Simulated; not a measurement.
Program: an electronic-structure code. Geometries: PBE0-D4/def2-TZVP. ΔE: electronic, gas phase. CCSD(T)/CBS is the MP2 limit (def2-TZVPP, def2-QZVPP) plus CCSD(T) − MP2 in def2-TZVPP, frozen cores. This one scheme is used for every species. Functionals use def2-TZVPP. def2 core potentials past Kr. For In outer-core shells are correlated without core-valence functions, which leaves a few kJ/mol of doubt a bond.

Consider the ligand exchange at the In–C bond: `C[CH](C)[InH2]` + NH₃ → `[NH2][InH2]` + `CCC`.

CCSD(T)/CBS gives -59.4 kJ/mol.

Question: Another level gave -62.8 kJ/mol. Which?
A. BHLYP/def2-TZVPP
B. PBE-D4/def2-TZVPP
C. ωB97M-V/def2-TZVPP
D. HF/def2-TZVPP

Answer: C. ωB97M-V -62.8, BHLYP -72.9, HF/def2-TZVPP -77.9, PBE-D4 -58.5 kJ/mol.

Largest T1 diagnostic among the species: 0.016.

In def2-TZVPP, CCSD(T) changes the Hartree–Fock value by +18.2 kJ/mol (the triples alone add +2.1 kJ/mol) and MP2 changes it by +20.3 kJ/mol. The D4 term adds +7.6 kJ/mol with B3LYP and +4.2 kJ/mol with PBE0; it sums over pairs of atoms, weighted by their polarisabilities, and B3LYP, whose exchange is more repulsive, gets the larger term. Leaving LDA and LC-ωPBE aside and taking each functional with its dispersion term where it has one, the values, not all of them listed here, spread over 13.7 kJ/mol, from CAM-B3LYP-D4 to revPBE-D4.

B3LYP here is the variant with VWN-RPA as its local correlation; programs differ in this.

CCSD(T)/CBS has its own doubt, a few kJ/mol and more with outer-core shells, so smaller differences from it don't rank the levels.

Wall times of runs on species here (4 to 13 atoms): revPBE-D4/def2-TZVPP single point (4 runs), 0.56 to 4.9 s each; B3LYP-D4/def2-TZVPP single point (4 runs), 0.83 to 13 s each; PBE0-D4/def2-TZVP relaxation (4 runs), 2.4 to 79 s each; PBE0-D4/def2-TZVP vibrational analysis (4 runs), 7.5 s to 10 min each. They ran on 2 threads of AMD EPYC 7R13 (where recorded). Some hosts were shared, so the times are rough. The program was a development build.
